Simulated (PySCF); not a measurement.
**Mayer bond orders and bond lengths**

Compound: C₉H₁₄.
SMILES with atom numbers: `[CH2:1]=[CH:2][C:3](=[CH2:4])[CH:5]1[CH2:6][CH2:7][CH2:8][CH2:9]1` (hydrogens: H10, H11 on C1; H12 on C2; H13, H14 on C4; H15 on C5; H16, H17 on C6; H18, H19 on C7; H20, H21 on C8; H22, H23 on C9)

Cartesian coordinates in Å at the PBE0-D3(BJ)/def2-SVP level; atoms count from 1:
```
atom  x, y, z in Å
C1     2.6061    1.2098   -0.3378
C2     2.3989    0.0963    0.3777
C3     1.1026   -0.4546    0.7912
C4     1.0895   -1.5299    1.5993
C5    -0.1537    0.2072    0.2881
C6    -0.4529   -0.0494   -1.2024
C7    -1.9382    0.3207   -1.3866
C8    -2.5202    0.4502    0.0377
C9    -1.4726   -0.1857    0.9492
H10    3.6191    1.5412   -0.5772
H11    1.7858    1.8318   -0.7049
H12    3.2717   -0.4730    0.7181
H13    0.1631   -1.9768    1.9641
H14    2.0246   -1.9937    1.9250
H15   -0.0325    1.2980    0.4269
H16    0.2176    0.5039   -1.8747
H17   -0.2899   -1.1200   -1.4067
H18   -2.0550    1.2599   -1.9480
H19   -2.4639   -0.4516   -1.9679
H20   -3.5123   -0.0139    0.1401
H21   -2.6407    1.5127    0.3035
H22   -1.5438    0.1381    1.9987
H23   -1.5824   -1.2835    0.9343
```

Bond orders from the PBE0/pcSseg-1 density (PySCF). The structure is a single PBE0-D3(BJ)/def2-SVP conformer in the gas phase; no vibrational or solvent corrections.

(1) Where do the orders between heavy atoms depart from those drawn in the SMILES?

(2) Give the Mayer order of every bond between heavy atoms, beside its length.

Answers

(1) The largest departure is 0.098, at C2–C3 (drawn single, 1.098).

(2) 
| bond | drawn as | length (Å) | Mayer order |
| --- | --- | --- | --- |
| C1–C2 | double | 1.340 | 1.930 |
| C2–C3 | single | 1.468 | 1.098 |
| C3–C4 | double | 1.345 | 1.910 |
| C3–C5 | single | 1.507 | 1.001 |
| C5–C6 | single | 1.542 | 0.998 |
| C6–C7 | single | 1.542 | 1.033 |
| C7–C8 | single | 1.544 | 1.022 |
| C8–C9 | single | 1.527 | 1.041 |
| C9–C5 | single | 1.527 | 1.015 |

Bonds between the same two heavy elements. C–C: lowest C5–C6 and C3–C5 (0.998, 1.542 Å), highest C1–C2 (1.930, 1.340 Å); in 3 of the 36 pairs the longer bond (by over 0.003 Å) has the higher order (by 0.02 or more). Bonds named together lie within 0.004.

Problem. And the bonds to hydrogen?

Solution. C–H: 0.91 to 0.96 (14 bonds).

Problem. Sum the orders of all bonds at each heavy atom with more than one neighbour and set the sums beside the valence in the SMILES.

Solution. C1 3.807 (drawn 4), C2 3.979 (drawn 4), C3 4.009 (drawn 4), C4 3.783 (drawn 4), C5 3.923 (drawn 4), C6 3.934 (drawn 4), C7 3.968 (drawn 4), C8 3.972 (drawn 4), C9 3.949 (drawn 4). Orders between atoms that aren't bonded are not in these sums.

Mayer orders depend on the basis set.

The PBE0/pcSseg-1 NMR shielding run behind this (23 atoms in its input) needed 50 s of wall time on one thread (processor not recorded).
